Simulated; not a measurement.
Values are calculated unless marked as measured or tabulated.
All-electron atom: the promethium ion Pm2+ in [Kr] 4d10 4f5 5s1 5p6 5d1 (not the ground configuration).

Level of theory: Dirac Kohn-Sham, BP86, spin-unpolarised, spherical densities, finite nucleus; open shells fill j = l - 1/2 first; Fermi nuclear charge, rms radius 4.962 fm (a radial shooting solver on a logarithmic mesh with Libxc functionals).

Energy parts (eV):
total: -272819.14
kinetic: 294965.97
electron-nucleus: -666498.45
Hartree: 104991.53
exchange-correlation: -6278.18

Orbitals (lengths in bohr, moments of r in powers of bohr):
orbital  occ.  eigenvalue (eV)   <1/r>      <r^2>
1s1/2       2        -44998.51   67.42  0.0007316
2s1/2       2        -7326.596   15.99    0.01150
2p1/2       2        -6939.694   15.97   0.008388
2p3/2       4        -6379.206   14.30   0.009635
3s1/2       2        -1610.328   5.804    0.07745
3p1/2       2        -1444.297   5.718    0.07253
3p3/2       4        -1331.602   5.297    0.07981
3d3/2       4        -1042.804   5.169    0.06447
3d5/2       6        -1018.383   5.063    0.06652
4s1/2       2        -333.3427   2.414     0.3971
4p1/2       2        -270.1776   2.308     0.4212
4p3/2       4        -245.6089   2.167     0.4614
4d3/2       4        -141.6882   1.946     0.5410
4d5/2       6        -137.3237   1.911     0.5572
5s1/2       1         -57.7911  0.9325      2.287
5p1/2       2         -40.6155  0.8238      2.886
5p3/2       4         -37.1740  0.7752      3.201
4f5/2       5         -18.6727   1.342      1.308
4f7/2       0         -18.1850   1.327      1.346
5d3/2       1         -15.2816  0.5299      6.776
5d5/2       0         -14.9754  0.5204      7.000

The highest occupied level is 5d3/2 at -15.282 eV. The configuration is held as typed, so some empty levels lie below it. The electron density at the nucleus is 4.927e+05 e/bohr^3. The density falls to 0.001 e/bohr^3 at r = 3.80 bohr.

Timing: the calculation behind this needed 0.25 s (wall time) on one thread (processor not recorded).
